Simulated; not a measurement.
Exchange energies: the exact (Fock) value of the Kohn-Sham orbitals and density-functional approximations, in hartree. Species: Sn2+ [Kr] 4d10 5s2; Si2+ [Ne] 3s2. Method: non-relativistic Kohn-Sham, r2SCAN, spin-polarised, spherical densities, point nucleus; meta-GGA in the generalised Kohn-Sham scheme; computed with a radial shooting solver on a logarithmic mesh with Libxc functionals. Every spin shell is full or empty, so the densities are truly spherical. Functionals are evaluated on that one density, not self-consistently.

functional      Sn2+      Si2+
exact       -158.303  -19.7609
LDA          -150.60   -18.109
PBEsol       -154.71   -19.049
revPBE       -157.85   -19.757
RPBE         -157.93   -19.790
OPTX         -160.25   -19.764
B86b         -158.29   -19.792
EV93         -157.86   -20.078
APBE         -158.79   -19.900
TPSS         -157.85   -19.821
revTPSS      -156.85   -19.693
TASK         -154.76   -19.161

Of two timed runs behind this, the shorter took 0.17 s of wall time and the longer 0.29 s, on one thread (processor not recorded).
